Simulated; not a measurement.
```yaml
crystal:
  periodic: [false, false, false]
  atoms:
    - {symbol: Co, position_ang: [-0.001456, -0.000738, 0.000513]}
    - {symbol: C, position_ang: [-0.010442, -0.004261, 1.884109]}
    - {symbol: N, position_ang: [-0.016815, -0.007354, 3.045872]}
    - {symbol: H, position_ang: [-0.022304, -0.010108, 4.060087]}
    - {symbol: C, position_ang: [0.005797, 0.003661, -1.883056]}
    - {symbol: N, position_ang: [0.009491, 0.007019, -3.044833]}
    - {symbol: H, position_ang: [0.012792, 0.009626, -4.059054]}
    - {symbol: C, position_ang: [1.882096, -0.004640, 0.008920]}
    - {symbol: N, position_ang: [3.043869, -0.007326, 0.014272]}
    - {symbol: H, position_ang: [4.058083, -0.009872, 0.019102]}
    - {symbol: C, position_ang: [-1.885093, 0.004346, -0.007330]}
    - {symbol: N, position_ang: [-3.046857, 0.007693, -0.011849]}
    - {symbol: H, position_ang: [-4.061075, 0.010505, -0.015966]}
    - {symbol: C, position_ang: [0.004816, 2.189056, 0.003317]}
    - {symbol: N, position_ang: [0.011170, 3.352504, 0.001476]}
    - {symbol: H, position_ang: [0.016103, 4.367364, 0.000308]}
    - {symbol: C, position_ang: [-0.004179, -2.188566, -0.003523]}
    - {symbol: N, position_ang: [0.000444, -3.352018, -0.005397]}
    - {symbol: H, position_ang: [0.003558, -4.366883, -0.006977]}
basis:
  gaussian: {orbitals: def2-SVPD, final_grid: {core_spheres: 8, valence_spheres: 7, degree: 23}}
total_charge: 2
magnetization: {spin_polarized: true, initial_magnetization: 1}
hamiltonian: {xc: {name: r2SCAN0}}
```

```sh
$ dft run in.yaml --threads 2 --pin off --events-out ev --progress --plain --max-ram 22528MiB --backend cuda --devices 0, --max-vram 18GiB
```

Output, abridged:

```
Functional definition: r2SCAN0
2894 factors; their error is unknown
mean field evaluation 1: about -52799.4870 eV, gradient 1.1e2 eV
mean field evaluation 2: about -52305.7204 eV, gradient 2.8e2 eV
mean field evaluation 4: about -52798.2859 eV, gradient 1.2e2 eV
mean field evaluation 8: about -52838.6920 eV, gradient 2.1e-3 eV
mean field -52838.82215207 eV, -1941.7908986486 hartree, gradient 2.6e-5 eV, S^2 0.764789; 0 other end points of the search recorded, 0 dependent functions left out
reference -52838.82218416 eV, -1941.7908998277 hartree; 55, 54 occupied and 267, 268 virtual orbitals, 2894 factors
Total energy: -52838.82218416 eV, -1941.7908998277 hartree
```

Run time 3.5 s (2 threads of AMD EPYC 7R13 on a shared host and a share (18 GiB) of an NVIDIA H100 80GB HBM3), peak host memory 0.96 GiB.
